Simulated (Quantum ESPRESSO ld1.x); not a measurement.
Cf LIV, configuration [Kr] 4d9 (the NIST ground configuration). All-electron calculation, scalar-relativistic Kohn-Sham, revPBE, spin-unpolarised, spherical densities, point nucleus. Program: ld1.x of Quantum ESPRESSO 7.5.

Normalised radial functions P(r) = r R(r), r in bohr:

| r | 2p | 3p | 4d |
|---|---|---|---|
| 0.001177 | 0.0647 | 0.0351 | 0.0001 |
| 0.001327 | 0.0781 | 0.0424 | 0.0002 |
| 0.001496 | 0.0943 | 0.0511 | 0.0003 |
| 0.001687 | 0.1138 | 0.0617 | 0.0004 |
| 0.001902 | 0.1372 | 0.0743 | 0.0005 |
| 0.002144 | 0.1654 | 0.0896 | 0.0007 |
| 0.002418 | 0.1992 | 0.1078 | 0.0009 |
| 0.002704 | 0.2367 | 0.1280 | 0.0013 |
| 0.003049 | 0.2845 | 0.1538 | 0.0017 |
| 0.003438 | 0.3415 | 0.1844 | 0.0024 |
| 0.003876 | 0.4093 | 0.2208 | 0.0032 |
| 0.00437 | 0.4897 | 0.2639 | 0.0044 |
| 0.004927 | 0.5846 | 0.3145 | 0.0060 |
| 0.005555 | 0.6960 | 0.3737 | 0.0082 |
| 0.006264 | 0.8262 | 0.4426 | 0.0112 |
| 0.007062 | 0.9772 | 0.5221 | 0.0153 |
| 0.007899 | 1.1389 | 0.6066 | 0.0203 |
| 0.008907 | 1.3358 | 0.7085 | 0.0275 |
| 0.01004 | 1.5583 | 0.8223 | 0.0370 |
| 0.01132 | 1.8068 | 0.9472 | 0.0498 |
| 0.01277 | 2.0800 | 1.0817 | 0.0666 |
| 0.01439 | 2.3753 | 1.2226 | 0.0888 |
| 0.01623 | 2.6876 | 1.3653 | 0.1175 |
| 0.0183 | 3.0095 | 1.5030 | 0.1546 |
| 0.02063 | 3.3301 | 1.6267 | 0.2018 |
| 0.02308 | 3.6161 | 1.7194 | 0.2567 |
| 0.02602 | 3.8927 | 1.7810 | 0.3290 |
| 0.02934 | 4.1197 | 1.7882 | 0.4169 |
| 0.03308 | 4.2771 | 1.7242 | 0.5212 |
| 0.03729 | 4.3456 | 1.5728 | 0.6419 |
| 0.04205 | 4.3091 | 1.3209 | 0.7766 |
| 0.04741 | 4.1577 | 0.9612 | 0.9208 |
| 0.05345 | 3.8904 | 0.4956 | 1.0661 |
| 0.06027 | 3.5170 | -0.0614 | 1.2001 |
| 0.06741 | 3.0916 | -0.6388 | 1.3002 |
| 0.076 | 2.5830 | -1.2787 | 1.3615 |
| 0.08569 | 2.0568 | -1.8876 | 1.3526 |
| 0.09662 | 1.5517 | -2.4051 | 1.2510 |
| 0.1089 | 1.1019 | -2.7743 | 1.0387 |
| 0.1228 | 0.7312 | -2.9521 | 0.7079 |
| 0.1385 | 0.4497 | -2.9200 | 0.2662 |
| 0.1561 | 0.2539 | -2.6903 | -0.2591 |
| 0.1761 | 0.1303 | -2.3064 | -0.8199 |
| 0.1969 | 0.0635 | -1.8668 | -1.3192 |
| 0.222 | 0.0262 | -1.3778 | -1.7620 |
| 0.2503 | 0.0094 | -0.9328 | -2.0476 |
| 0.2822 | 0.0029 | -0.5744 | -2.1357 |
| 0.3182 | 0.0008 | -0.3187 | -2.0225 |
| 0.3588 | 0.0002 | -0.1575 | -1.7435 |
| 0.4046 | 0.0000 | -0.0685 | -1.3651 |
| 0.4561 | 0.0000 | -0.0258 | -0.9655 |
| 0.5143 | 0.0000 | -0.0083 | -0.6121 |
| 0.5752 | 0.0000 | -0.0024 | -0.3591 |
| 0.6486 | 0.0000 | -0.0005 | -0.1783 |
| 0.7313 | 0.0000 | -0.0001 | -0.0762 |
| 0.8245 | 0.0000 | 0.0000 | -0.0276 |
| 0.9296 | 0.0000 | 0.0000 | -0.0083 |

2p: eigenvalue -23768 eV, 0 radial nodes, <r> = 0.0494 bohr, 90 % of the charge inside 0.0809 bohr. 3p: eigenvalue -7994.5 eV, 1 radial node at r = 0.0595 bohr, <r> = 0.139 bohr, 90 % of the charge inside 0.207 bohr. 4d: eigenvalue -3263.8 eV, 1 radial node at r = 0.147 bohr, <r> = 0.289 bohr, 90 % of the charge inside 0.420 bohr.

Time and hardware: the calculation behind this took 0.8 s on one thread of Intel Xeon at 2.6 GHz. The host was shared with other jobs, which can slow a run.
